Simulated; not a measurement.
Reactions of `F[Si](F)(F)Br`.

Calculated with an electronic-structure code (gas phase, PBE0-D4/def2-TZVP geometries, no zero-point term in ΔE). CCSD(T)/CBS is the MP2 limit (def2-TZVPP, def2-QZVPP) plus CCSD(T) − MP2 in def2-TZVPP, frozen cores. This one scheme is used for every species. Double bonds are as drawn, so ΔE can hold a change between cis and trans. Functionals use def2-TZVPP. B3LYP here is the variant with VWN-RPA as its local correlation; programs differ in this. Elements past krypton have def2 core potentials. For Br, I, In outer-core shells are correlated without core-valence functions, which leaves a few kJ/mol of doubt a bond. Scalar relativity is left out up to krypton. Each species was taken in one conformer, which may not be the lowest.

| reaction | ωB97M-V (kJ/mol) | CCSD/CBS(def2) (kJ/mol) | B3LYP-D4 (kJ/mol) | ωB97X-V (kJ/mol) | CCSD(T)/CBS(def2) (kJ/mol) |
| --- | --- | --- | --- | --- | --- |
| `F[Si](F)(F)Br` + H₂ → `F[SiH](F)Br` + H–F | 126 | 122 | 124 | 124 | 123 |
| `F[Si](F)(F)Br` + `[OH][InH2]` → `F[Si](F)(Br)[O][InH2]` + H–F | -11 | -16 | -12 | -10 | -15 |
| `F[Si](F)(F)Br` + HCl → `F[Si](F)(Cl)Br` + H–F | 52 | 54 | 53 | 53 | 51 |
| `F[Si](F)(F)Br` + HI → `F[Si](F)(F)I` + HBr | 15 | 15 | 14 | 15 | 14 |
| `F[Si](F)(F)Br` + `CC/C=[CH]/[AlH2]` → `F[Si](F)(F)[AlH2]` + `CC/C=C\Br` | 157 | 155 | 144 | 146 | 153 |
| `F[Si](F)(F)Br` + HBr → `F[Si](F)(Br)Br` + H–F | 60 | 60 | 61 | 61 | 57 |

Largest T1 diagnostic: 0.017, for `[OH][InH2]`.

Wall-clock times of runs on species here (2 to 12 atoms): CCSD(T)/def2-QZVPP single point (6 runs), 0.15 to 6.5 s each on 2 threads, plus one NVIDIA H100 GPU for one of the runs; PBE0-D4/def2-TZVP vibrational analysis (14 runs), 0.15 s to 2.6 min each on 2 to 4 threads, plus one NVIDIA H100 GPU for one of the runs. They ran on various AMD EPYC, Arm Neoverse and Intel Xeon processors (where recorded). Some hosts and some GPUs were shared, and the program was a development build.
